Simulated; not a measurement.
The gradient vanishes at this geometry of H2O2Si2.

```xyz
6

O      1.5362     0.3572     0.0916
O     -0.6186    -1.0811     0.3752
Si    -1.2045     2.0617    -1.1019
Si    -0.0720     0.3685    -0.1738
H      1.9135    -0.4272     0.4979
H     -1.5546    -1.2792     0.3110
```
Charge 0, spin multiplicity 1.

Q: Minimum or saddle, according to PBE0/def2-TZVP, restricted as run?

A: First-order saddle, 129i cm⁻¹. Vibrational wavenumbers (cm⁻¹): 129i, 127, 200, 260, 272, 468 (the lowest ones). The lowest imaginary mode moves mainly H5, H6. Stepping along it and relaxing lowers the energy by 0.002 eV: the bonds are kept (that point against this one: another conformation, H–O–Si–O torsions 20/166° against 0/180°), and the point group is then C1 (minimum). Another start of this set ends 3.72 eV lower than the final point (bonds 2 H–Si, 4 O–Si; C2v).
